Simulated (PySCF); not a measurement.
## How methods differ on the ionisation energy of Ra⁷⁸⁺

Ra⁷⁸⁺ [Ne] (1S) → Ra⁷⁹⁺ [He] 2s2 2p5 (2P), as a difference of total energies. All numbers are calculated (PySCF 2.14, the spin-free X2C one-electron Hamiltonian (Gaussian nucleus), in an uncontracted even-tempered set (18 s from 63 bohr⁻², ratio 2.2; 13 p from 82 bohr⁻², ratio 2.2; 5 d from 320 bohr⁻², ratio 2.4; 5 f from 470 bohr⁻², ratio 2.4; 4 g from 710 bohr⁻², ratio 2.4)). Correlated levels: nothing frozen; virtual orbitals above 40 to 60 times the deepest correlated orbital energy dropped. The calculations carry no spin-orbit coupling.

| method | ionisation energy (eV) |
| --- | --- |
| UHF | 23851.2 |
| LDA | 23842.1 |
| PBE | 23844.8 |
| PBE0 | 23846.9 |
| r2SCAN | 23852.7 |
| TPSSh | 23846.1 |
| TPSS | 23845.3 |
| MP2 (all electrons) | 23853.2 |
| SCS-MP2 (all electrons) | 23853.0 |

A first-order spin-orbit estimate (lowest level to lowest level, LS coupling) adds -936.3 eV.

For this ion Breit and QED terms and the two-electron picture change, all absent here, outweigh the differences among the correlated methods.

For comparison: 22900 ± 120 eV (theoretical estimate listed by NIST; NIST Atomic Spectra Database, ionization energies).
